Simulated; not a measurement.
Basis-set extrapolation for `Fc1cccnc1` (PBE0-D4/def2-TZVP geometry, frozen core). Multiplicity 1, RHF reference.

```json
{"": "HF", "def2-TZVPP": "-345.677740", "def2-QZVPP": "-345.692200"}
{"": "MP2 correlation", "def2-TZVPP": "-1.218374", "def2-QZVPP": "-1.305868"}
{"": "CCSD(T) correlation", "def2-TZVPP": "-1.293367", "def2-QZVPP": "not run"}
```

Energies in hartree. Use E(X) = E(∞) + A·exp(−7.88·√X) for Hartree–Fock and E(X) = E(∞) + B·X^(−2.97) for correlation, with X = 3 and 4, and add CCSD(T) minus MP2 of the smaller set to the MP2 limit.

Task: What is the CCSD(T) energy at the basis-set limit?

Result: HF limit: -345.692200 + (-0.014460) × 0.13774 = -345.69419. MP2 limit: -1.305868 + (-0.087494) × 0.74074 = -1.37068. Higher-order term: -1.293367 − (-1.218374) = -0.07499. Total: -347.13986 hartree, 105.9 kcal/mol below CCSD(T)/def2-TZVPP.

Wall-clock times of runs on this molecule (11 atoms): PBE0-D4/def2-TZVPP single point, 2.8 s; CCSD(T)/def2-TZVPP single point, 3.7 min. They ran on 4 threads of AMD EPYC 7B13. The hosts were shared, and the program was a development build.
